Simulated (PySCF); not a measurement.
# MF for M along the sixth-period p block

CCSD(T) with triple-zeta basis sets in PySCF, for the lowest determinant that a PBE0 search found; no spin–orbit coupling. De refers to high-spin ground-configuration atoms.

```
 M         basis  reference, frozen orbitals  state (unpaired electrons)  Re (Å)  ωe (cm⁻¹)  De (eV)
Tl    def2-TZVPP                      RHF, 5      singlet (closed shell)   2.099        479     4.99
Pb  x2c-TZVPPall                     UHF, 35               doublet (π ↑)   2.052        527     4.36
Bi  x2c-TZVPPall                     UHF, 35              triplet (π ↑↑)   2.025        557     3.55
At    def2-TZVPP                      RHF, 5      singlet (closed shell)   2.008        577     2.68
```

The shortest bond is that of AtF (2.008 Å), the longest that of TlF (2.099 Å). TlF is bound most strongly (4.99 eV) and AtF least (2.68 eV).

The rows differ in basis set, which adds steps of its own.

The state changes along the series, so neighbouring rows are not always alike in their bonding.

Correlated steps freeze the inner cores (5 to 35 orbitals); shallow outer-core shells are correlated. Spin–orbit coupling is left out, which matters for elements this heavy, above all for dissociation energies. Where the molecule has an RHF reference, its open-shell atoms are computed with UHF. States were picked by a PBE0 search and need not be the measured ground states.
